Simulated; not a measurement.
## Relative stability

Two relaxed structures of C2H4BCl, singlet (PBE0-D4/def2-TZVP; forces vanish, vibrations not checked).

A:

B1  (-0.567, 1.090, -1.116)
C2  (0.138, 0.024, -0.596)
C3  (0.280, -0.373, 0.826)
Cl4  (-0.510, -1.960, 1.176)
H5  (-1.148, 1.996, -1.586)
H6  (0.657, -0.606, -1.321)
H7  (-0.175, 0.341, 1.510)
H8  (1.324, -0.512, 1.106)
(Å)

B:

```
8
angstrom
B 0.2852 -0.9047 0.7936
C -0.1226 -0.1652 -0.4834
C -0.2069 1.1691 -0.4830
Cl 0.4032 -2.6502 0.8244
H -0.4918 1.7398 -1.3622
H -0.3477 -0.7064 -1.3998
H 0.0110 1.7405 0.4148
H 0.5356 -0.3246 1.8063
```

Computed with an electronic-structure code (basis: def2-TZVPP); correlated methods freeze the cores. B3LYP uses VWN-RPA correlation.

**Question.** Which structure is lower at CCSD(T), and by how much? (To be estimated.)

**Answer.** The calculation gives: B, by 2.472 eV (electronic energy, against the other). By their contacts, A is C₂H₄BCl ([BH][CH][CH2][Cl]) and B is C₂H₄BCl ([CH2][CH][BH][Cl]).

All methods give the same order:

```csv
method,E(B) − E(A) (eV)
PBE-D4,-2.334
r2SCAN-D4,-2.412
PBE0-D4,-2.384
B3LYP-D4,-2.404
wB97M-V,-2.394
HF,-2.579
MP2,-2.481
CCSD,-2.471
CCSD(T),-2.472
```

T1 diagnostic: at most 0.012.

Labels in which every atom is bracketed show which atoms are joined, not bond orders.

For scale, one of the runs: CCSD(T)/def2-TZVPP, 191 basis functions, launched by `dft run in.yaml --threads 2 --pin off --events-out ev --progress --plain --max-ram 4352MiB`. The run took 53 s on 2 CPU threads of an Arm Neoverse V2 (shared host), with 2.1 GiB of host memory at its peak.
